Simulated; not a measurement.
Results at the PBE0-D4/def2-TZVP geometry: HOMO energy (PBE/def2-TZVPP) -6.24 eV; HOMO–LUMO gap (ωB97M-V/def2-TZVPP) 11.15 eV; HOMO–LUMO gap (PBE/def2-TZVPP) 4.11 eV.

Each molecule was computed in one conformer, which needn't be the lowest.

Which molecule gave them?
A. `BOC(C)C`
B. `CN[CH2][SnH3]`
C. `CCB(C)O`
D. `BCC(C)O`

D. The others give `CN[CH2][SnH3]`: -5.13, 10.43, 4.68; `CCB(C)O`: -6.71, 12.44, 6.40; `BOC(C)C`: -7.00, 12.38, 5.73.

Wall times of runs on species here: PBE0-D4/def2-TZVP vibrational analysis (2 runs), 2.8 to 3.1 min each. They ran on 4 threads of Arm Neoverse V2 (where recorded). Some shared hosts; development build.
